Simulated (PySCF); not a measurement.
**A series of related compounds**

GIAO PBE0/pcSseg-1 with x2c-TZVPall-2c (s decontracted) on the heavy atoms, X2C, PBE0-D3(BJ)/def2-SVP geometries, gas phase, PySCF. M is the heaviest atom of each compound, L the lightest kind of atom bonded to it; the spin change is spin–orbit less spin-free X2C; one conformer each, equivalent atoms averaged; a dash stands where the basis or a missing run makes a value unusable.

Known, with spin–orbit coupling:
```tsv
compound	M	σ(M), ppm	δ(M), ppm (reference)	L	σ(L), ppm	spin change at L, ppm	size of Vzz(M), au	ρ(M) less the first compound's, bohr⁻³
Pt(CS)(CO)3	Pt	7906	-5518 (PtCl6(2-))	C	-125.9	+28.6	1.86	–
```

Task: Fill in the table for: Pt(CS)2(CO)2; Pt(CS)3(CO); Pt(CS)4.

Result: 
```csv
compound,M,"σ(M), ppm","δ(M), ppm (reference)",L,"σ(L), ppm","spin change at L, ppm","size of Vzz(M), au","ρ(M) less the first compound's, bohr⁻³"
Pt(CS)2(CO)2,Pt,7619,-5231 (PtCl6(2-)),C,-128.7,+25.9,1.91,+7.0
Pt(CS)3(CO),Pt,7339,-4950 (PtCl6(2-)),C,-131.8,+23.3,1.80,+13.8
Pt(CS)4,Pt,7068,-4679 (PtCl6(2-)),C,-134.3,+21.4,0.02,+20.5
```

Timing: 8 timed runs behind this (inputs of 9 atoms) took 93 s to 36 min of wall time each (median 7.4 min), on one thread of Arm Neoverse N1 or Intel Xeon 6975P-C. The hosts were shared with other jobs, which can slow a run.
